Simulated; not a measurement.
Coulomb parameter of the 5f shell of the fermium ion Fm+ in the model configuration [Rn] 5f12 7s1, as a second difference U = [E(n + 0.5) + E(n - 0.5) - 2 E(n)] / (0.5)^2 with all orbitals relaxed. "Bare": the charge of the atom changes with n. "Screened": the 7s shell takes up the change at fixed total charge, which measures U(5f,5f) + U(7s,7s) - 2 U(5f,7s). All-electron calculation, scalar-relativistic Kohn-Sham, BLYP, spin-unpolarised, spherical densities, point nucleus. Program: a radial shooting solver on a logarithmic mesh with Libxc functionals.

case,configuration,E - E(n) (eV)
start,[Rn] 5f12 7s1,0.000
bare +0.5,[Rn] 5f12.5 7s1,-4.257
bare -0.5,[Rn] 5f11.5 7s1,7.492
screened +0.5,[Rn] 5f12.5 7s0.5,-0.501
screened -0.5,[Rn] 5f11.5 7s1.5,1.534

U(bare) = 12.942 eV, U(screened by 7s) = 4.132 eV, against the Slater integral F0(5f,5f) = 22.365 eV with frozen orbitals.

Run times: 5 timed runs behind this took 0.19 to 0.21 s of wall time each (median 0.19 s), on one thread (processor not recorded).
